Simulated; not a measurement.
Computed with an electronic-structure code on PBE0-D4/def2-TZVP structures; ΔE is electronic, products minus reactants. CCSD(T)/CBS is the MP2 limit (def2-TZVPP, def2-QZVPP) plus CCSD(T) − MP2 in def2-TZVPP, frozen cores. DFT in def2-TZVPP. B3LYP here is the variant with VWN-RPA as its local correlation; programs differ in this. Elements past krypton have def2 core potentials. For Te outer-core shells are correlated without core-valence functions, which leaves a few kJ/mol of doubt a bond. One conformer a species, not always the lowest.

Consider the ligand exchange at the Si–Te bond: `C[SiH2][Te]B(O)O` + `OC(F)(F)F` → `C[SiH2]OC(F)(F)F` + `OB(O)[TeH]`.

CCSD(T)/CBS gives -5.3 kcal/mol.

**Question.** Another level gave -4.3 kcal/mol. Which?
A. PBE0-D4/def2-TZVPP
B. MP2/def2-TZVPP
C. CCSD/def2-TZVPP
D. B3LYP/def2-TZVPP

**Answer.** B. MP2/def2-TZVPP -4.3, CCSD/def2-TZVPP -7.0, PBE0-D4 -3.3, B3LYP -8.1 kcal/mol.

Largest T1 diagnostic among the species: 0.012.

The D4 term adds +1.2 kcal/mol with B3LYP and +0.6 kcal/mol with PBE0; it sums over pairs of atoms, weighted by their polarisabilities, and B3LYP, whose exchange is more repulsive, gets the larger term. In def2-TZVPP, CCSD(T) changes the Hartree–Fock value by +3.6 kcal/mol (the triples alone add +0.7 kcal/mol) and MP2 changes it by +5.5 kcal/mol.

CCSD(T)/CBS has its own doubt, a few kJ/mol and more with outer-core shells, so smaller differences from it don't rank the levels.

Wall times of runs on species here (6 to 13 atoms): PBE0-D4/def2-TZVPP single point (4 runs), 1.6 to 9.5 s each on 2 threads, plus one NVIDIA H100 GPU for 2 of the runs; PBE0-D4/def2-TZVP vibrational analysis (2 runs), 60 to 92 s each on 2 threads. The processor was AMD EPYC 7R13 (where recorded). Some hosts and some GPUs were shared with other jobs. The program was a development build.
